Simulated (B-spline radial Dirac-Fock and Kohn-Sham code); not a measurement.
# Conversion-electron coefficients: Np, 20 keV

Z = 93 (neptunium), transition energy 20 keV. Method: a Dirac-Hartree-Slater potential of the neutral atom with a Latter tail (no hole, which puts coefficients of high multipoles low close above an edge), finite nucleus with surface currents. Computed with a B-spline atomic structure program. The K shell is not open to conversion at this energy. Subshells that would emit electrons below 1 keV are left out.

```csv
subshell,electron energy (keV),E1,E4,M3,M4,M5
L3,2.39,3.26,2.22e+07,2.16e+07,1.67e+09,2.97e+10
M1,14.26,0.263,156000,930000,3.20e+07,8.99e+08
M2,14.63,0.379,3.10e+07,30800,894000,2.38e+07
M3,15.57,0.580,2.59e+07,7.43e+06,1.02e+09,6.81e+10
M4,16.15,0.237,7.26e+07,78700,9.57e+06,6.97e+08
M5,16.34,0.292,8.68e+07,201000,3.35e+08,8.36e+10
total,,5.60,3.30e+08,3.36e+07,3.65e+09,2.55e+11
```

Q: For a pure M5 transition, what fraction of decays emits a photon?

A: 1/(1 + α) = 3.92e-12 with the total α = 2.55e+11; the total includes the outer subshells that are not listed.
